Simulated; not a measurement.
Reactions of `C=CBCl`.

Calculated with an electronic-structure code (gas phase, PBE0-D4/def2-TZVP geometries, no zero-point term in ΔE). CCSD(T)/CBS is the MP2 limit (def2-TZVPP, def2-QZVPP) plus CCSD(T) − MP2 in def2-TZVPP, frozen cores. This one scheme is used for every species, atoms too. Open shells (•) are unrestricted, without spin–orbit coupling. Spin–orbit coupling would lower the free atoms: a little for B, C, Cl. Bonds to Ge are less sure, by a few kJ/mol each and by 10 to 20 or more in all where they break to atoms, as the def2 sets lack core-valence functions. Scalar relativity is left out up to krypton. One conformer a species, not always the lowest.

**Question.** Order these by ΔE at CCSD(T)/CBS, lowest first. (Best estimate.)
A. `C=CBCl` + `C=C[SiH2][AlH2]` → `C=CBC=C` + `[AlH2][SiH2]Cl`
B. `C=CBCl` + H₂ → `BC=C` + HCl
C. `C=CBCl` → B• + 2 C• + Cl• + 4 H•
D. `C=CBCl` + `[SiH3][SiH3]` → `C=CB[SiH2][SiH3]` + HCl
E. `C=CBCl` + `C#CC(=C)O` → `C=C(O)BCl` + `C#CC=C`
F. `C=CBCl` + `[BH2][GeH]([CH3])[F]` → `BBC=C` + `[CH3][GeH]([F])[Cl]`
G. `C=CBCl` + `CC(C)(C)N` → `NBCl` + `C=CC(C)(C)C`

**Answer.** G (-140.6 kJ/mol), A (-18.5 kJ/mol), E (-0.7 kJ/mol), F (+14.5 kJ/mol), B (+83.2 kJ/mol), D (+110.8 kJ/mol), C (+3154.7 kJ/mol).

Largest T1 diagnostic: 0.014, for B•.

Wall times of runs on species here (2 to 16 atoms): CCSD(T)/def2-QZVPP single point (2 runs), 0.15 to 0.95 s each on 2 threads; PBE0-D4/def2-TZVP vibrational analysis (14 runs), 0.15 s to 5.1 min each on 2 to 4 threads. They ran on various Arm Neoverse and Intel Xeon processors (where recorded). Some hosts were shared, and the program was a development build.
